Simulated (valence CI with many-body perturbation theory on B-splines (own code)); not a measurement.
# Rg⁷²⁺: fill in the table

Method: valence CI with perturbative core correlation (CI+MBPT): three valence electrons over a frozen Dirac-Fock core [Kr], a basis of 7 s, 7 p, 8 d, 6 f, 4 g, 1 h functions for each j, with the one-electron correlation potential Σ1, the two-electron term Σ2, the three-electron term Σ3, Breit, model QED; selected CI, second order for the rest, scaled by the run's own slope (own B-spline code, finite nucleus).

The last digits are not significant, and no measured levels were compared; by estimate large intervals hold to a few tenths of a per cent, small ones and those within an open d or f shell to about a per cent. Excitations out of the core, of the other parity, are not computed and may begin above about 247 eV (a cautious bound); beyond it only levels of the ground parity were kept, without lifetimes. The start configuration was taken from a lighter ion of the sequence.

```tsv
Level	E (cm⁻¹)
(4d3/2^3) J=3/2	0
(4d3/2^2 4d5/2) J=5/2 [a]	?
(4d3/2^2 4d5/2) J=3/2	?
(4d3/2^2 4d5/2) J=9/2	?
(4d3/2^2 4d5/2) J=7/2	1247100
(4d3/2^2 4d5/2) J=1/2	?
(4d3/2^2 4d5/2) J=5/2 [b]	1385000
(4d3/2 4d5/2^2) J=7/2 [a]	?
(4d3/2 4d5/2^2) J=9/2	2450500
(4d3/2 4d5/2^2) J=3/2 [a]	2474100
(4d3/2 4d5/2^2) J=5/2 [a]	2491300
(4d3/2 4d5/2^2) J=1/2	2491800
(4d3/2 4d5/2^2) J=11/2	2501800
(4d3/2 4d5/2^2) J=7/2 [b]	2548200
(4d3/2 4d5/2^2) J=5/2 [b]	?
(4d3/2 4d5/2^2) J=3/2 [b]	2666700
(4d5/2^3) J=9/2	3685500
(4d5/2^3) J=3/2	3757700
(4d5/2^3) J=5/2	3811400
```

Levels are named by their leading jj configuration (3d3/2^4 stands for four electrons in 3d with j = 3/2), which in mixed levels can hold well under half, so a name can repeat and another be missing. Letters in brackets count levels of one name in rising energy.

Q: The levels stand in rising order. What does the calculation give for the missing energies?

A: (4d3/2^2 4d5/2) J=5/2 [a] 1185900; (4d3/2^2 4d5/2) J=3/2 1215200; (4d3/2^2 4d5/2) J=9/2 1242200; (4d3/2^2 4d5/2) J=1/2 1247200; (4d3/2 4d5/2^2) J=7/2 [a] 2419200; (4d3/2 4d5/2^2) J=5/2 [b] 2553600.

The calculation behind this took 26 s of wall time on one thread of Intel Xeon at 2.3 GHz. The host was shared, so the time is rough.
